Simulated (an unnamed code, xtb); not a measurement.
## A geometry optimisation of CHBrFSi with r2SCAN-D4/def2-SVP

The starting geometry of this gas-phase doublet has its atoms placed at random.

```xyz
5

C     1.2212   -0.4056    0.4112
Br   -1.0983   -0.2192   -0.5223
F    -0.4299    1.0876   -0.9971
Si   -0.5422    0.0810    1.5109
H     1.8142    0.3795    0.6277
```

Question: One run relaxed it with r2SCAN-D4/def2-SVP. What is a likely outcome?

Answer: It ends as a structure with Br2 bridging F3 and Si4, given below by its coordinates. Distances that change by over a tenth: Br2–F3 (1.54 → 1.98 Å). Contacts that close: C1–Si4 (2.13 → 1.69 Å).

The energy falls by 4.84 eV over 22 steps:

```json
{"step": "1", "E − E(last) (eV)": "4.845"}
{"step": "3", "E − E(last) (eV)": "1.071"}
{"step": "6", "E − E(last) (eV)": "0.526"}
{"step": "8", "E − E(last) (eV)": "0.398"}
{"step": "10", "E − E(last) (eV)": "0.301"}
{"step": "13", "E − E(last) (eV)": "0.115"}
{"step": "15", "E − E(last) (eV)": "0.075"}
{"step": "17", "E − E(last) (eV)": "0.003"}
{"step": "20", "E − E(last) (eV)": "0.000"}
{"step": "22", "E − E(last) (eV)": "0.000"}
```

Final geometry (Å):

| atom | x (Å) | y (Å) | z (Å) |
| --- | --- | --- | --- |
| C | 1.6384 | -0.2131 | 1.2109 |
| Br | -1.3930 | 0.2720 | -0.6696 |
| F | -1.8267 | 1.2556 | -2.3318 |
| Si | -0.0423 | -0.2108 | 1.0780 |
| H | 2.5888 | -0.1804 | 1.7430 |

From the same start GFN2-xTB ends elsewhere, differing in Br2–F3 (2.93 against 1.98 Å here), F3–Si4 (1.61 against 4.12 Å here).

From so rough a start the end depends on the optimiser's path, so another program may land elsewhere. No frequencies were run, so the end isn't proven a minimum. Open shells are spin-unrestricted. Run with the unnamed code, 100 s on 1 thread of AMD EPYC 9R45 96-Core Processor (Zen 5), on a shared host.
